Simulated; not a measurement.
Input:

```yaml
crystal:
  periodic: [false, false, false]
  atoms:
    - { symbol: Si, position_ang: [-0.9539, -0.357, 0.322] }
    - { symbol: O, position_ang: [0.0453, -2.0818, -0.2154] }
    - { symbol: H, position_ang: [-2.1246, 0.214, -0.3579] }
    - { symbol: H, position_ang: [-1.7183, -1.2597, 1.2215] }
    - { symbol: Si, position_ang: [0.3144, 0.9091, 1.7832] }
    - { symbol: H, position_ang: [0.5617, -1.2989, -1.0899] }
    - { symbol: Si, position_ang: [0.3396, 0.4183, -1.7977] }
    - { symbol: H, position_ang: [0.2825, -2.855, 0.3129] }
    - { symbol: H, position_ang: [0.1712, 2.3366, 1.4977] }
    - { symbol: H, position_ang: [-0.1141, 0.7256, 3.1726] }
    - { symbol: H, position_ang: [1.7482, 0.5998, 1.7594] }
    - { symbol: H, position_ang: [1.0263, 0.0393, -3.0506] }
    - { symbol: H, position_ang: [-0.8111, 1.1643, -2.3303] }
    - { symbol: H, position_ang: [1.2328, 1.4454, -1.2275] }
basis:
  gaussian: { orbitals: def2-SVP }
hamiltonian:
  xc: pbe
relax:
  f_tol: 0.15
  max_steps: 25
  restrain:
    - { distance: [0, 6], at: 3.52, k: 30.0 }
    - { distance: [5, 1], at: 2.27, k: 30.0 }
    - { distance: [0, 1], at: 1.77, k: 30.0 }
    - { distance: [5, 6], at: 1.42, k: 30.0 }
```

Command:

```bash
$ dft run input.yaml --threads 2 --pin off --max-ram 3072MiB --backend cpu --events-out ev --progress --plain --runs-dir out
```

Hardware: 2 threads of AMD EPYC 9B14 (Zen 4) (shared host).

Problem. Roughly how long does this run take, and how much memory?

Solution. 23 s, with a peak of 0.18 GiB, for 14 ionic steps.
